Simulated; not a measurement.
Reactions of GeH$_{4}$S$_{2}$, SMILES `S[S][GeH3]`.

Gas-phase electronic energies from the program, PBE0-D4/def2-TZVP geometries. CCSD(T)/CBS is the MP2 limit (def2-TZVPP, def2-QZVPP) plus CCSD(T) − MP2 in def2-TZVPP, frozen cores. This one scheme is used for every species, atoms too. Functionals use def2-TZVPP. B3LYP here is the variant with VWN-RPA as its local correlation; programs differ in this. Open shells (•) are unrestricted, without spin–orbit coupling. Spin–orbit coupling would lower the free atoms: a little for S; clearly for Ge. Bonds to Ge are less sure, by a few kJ/mol each and by 10 to 20 or more in all where they break to atoms, as the def2 sets lack core-valence functions. Scalar relativity is left out up to krypton. One conformer a species, not always the lowest.

```tsv
reaction	B3LYP-D4 (eV)
`S[S][GeH3]` + `CN[SiH2]F` → `C[N]([GeH3])[SiH2]F` + `SS`	0.44
`S[S][GeH3]` + `NCS` → `NC[S][GeH3]` + `SS`	-0.09
`S[S][GeH3]` + CH₃NH₂ → `C[NH][GeH3]` + `SS`	0.52
`S[S][GeH3]` + `O[SiH](O)O` → `O[SiH](O)[O][GeH3]` + `SS`	0.10
`S[S][GeH3]` + H₂S → `[SH][GeH3]` + `SS`	0.05
`S[S][GeH3]` + `O[SiH2]F` → `F[SiH2][O][GeH3]` + `SS`	0.09
`S[S][GeH3]` → Ge• + 4 H• + 2 S•	18.76
`S[S][GeH3]` → `[S][GeH3]`• + `[SH]`•	2.73
`S[S][GeH3]` → `SS` + `[GeH2]`	2.08
```

Question: Give the CCSD(T)/CBS values in the same order. (Best estimate.)

Answer: Computed: 0.38, -0.09, 0.50, 0.11, 0.05, 0.10, 19.00, 2.91, 2.24 eV.

Largest T1 diagnostic: 0.013, for `[S][GeH3]`•.

Wall times of runs on species here (2 to 13 atoms): PBE0-D4/def2-TZVPP single point (17 runs), 0.25 to 11 s each on 2 to 4 threads, plus one NVIDIA H100 GPU for one of the runs; PBE0-D4/def2-TZVP vibrational analysis (16 runs), 2.9 s to 3.4 min each on 2 to 4 threads, plus one NVIDIA H100 GPU for one of the runs. They ran on various AMD EPYC, Arm Neoverse and Intel Xeon processors (where recorded). Some hosts and some GPUs were shared with other jobs. The program was a development build.
